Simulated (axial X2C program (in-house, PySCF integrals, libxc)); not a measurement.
## Spin–orbit effects along a row: molecules with Na (ions), MP2

All values come from calculations with an in-house relativistic program for diatomic molecules, spin-free (one-electron X2C) or two-component (2c: spin–orbit coupling with atomic mean-field Coulomb and Gaunt terms, which also bring small scalar terms), in Dyall basis sets with cores contracted in-house; open shells are unrestricted.

Basis sets: At dyall-cv3z, Au dyall-cv3z, Ba dyall-cv3z, Cs dyall-cv3z, Na dyall-cv3z, Tl dyall-cv3z. Frozen shells (counts by l): NaCs⁺ Cs 4s3p2d, Na 2s1p, 9 electrons correlated; NaBa⁺ Ba 4s3p2d, Na 2s1p, 10 electrons correlated; NaAu⁺ Au 5s4p2d1f, Na 2s1p, 11 electrons correlated; NaTl⁺ Tl 5s4p2d1f, Na 2s1p, 13 electrons correlated; NaAt⁺ At 5s4p3d1f, Na 2s1p, 7 electrons correlated. Where the outer core of a metal is frozen, bonds come out longer and ionisation energies lower. Frozen cores can differ along the series, which adds to the trend.

```
molecule   spin-free state  Re (Å)  ωe (cm⁻¹)  De (eV)  2c state  Re 2c (Å)  ωe 2c (cm⁻¹)  De 2c (eV)
   NaCs⁺  M_S = 1/2, Λ = 0   4.565       67.4     0.40   Ω = 1/2      4.563          67.5        0.40
   NaBa⁺    M_S = 0, Λ = 0   3.910      110.0     1.04     Ω = 0      3.910         110.0        1.04
   NaAu⁺  M_S = 1/2, Λ = 0   3.027      112.8     0.28   Ω = 1/2      3.025         113.6        0.28
   NaTl⁺  M_S = 1/2, Λ = 0   3.640       92.0     0.94   Ω = 1/2      3.550          87.6        0.50
   NaAt⁺  M_S = 1/2, Λ = 1   3.229      125.2     0.43   Ω = 3/2      3.245         124.1        0.47
```

(1) Work out the shifts from the spin-free to the two-component result.

Fragments in 2c: Cs+ + Na, Ba + Na+, Au + Na+, Tl + Na+, At + Na+. Each entry is the lowest single determinant of a limited PBE0 search at one distance. De goes to single-determinant-based atoms at the same level (for ions the charge split of lowest energy) and is withheld (n/a) where an atom does not fit its ground term or J level. Main or longest-lived isotopes. Where the atoms have a lower orbital projection than the molecule, De at mean-field level may be about a tenth of an eV too small.

Answers

(1) 

```tsv
molecule	2c state	ΔRe (Å)	Δωe (cm⁻¹)	ΔDe (eV)
NaCs⁺	Ω = 1/2	-0.002	0.1	0.00
NaBa⁺	Ω = 0	0.000	0.0	0.00
NaAu⁺	Ω = 1/2	-0.002	0.8	0.00
NaTl⁺	Ω = 1/2	-0.090	-4.4	-0.44
NaAt⁺	Ω = 3/2	0.016	-1.1	0.04
```

Shifts of one unit in the last digit are rounding.

Timing: 10 timed runs behind this (inputs of 2 atoms) took 4 to 18 s of wall time each (median 7.9 s), on one thread of various Arm Neoverse and Intel Xeon processors. The hosts were shared with other jobs, which can slow a run.
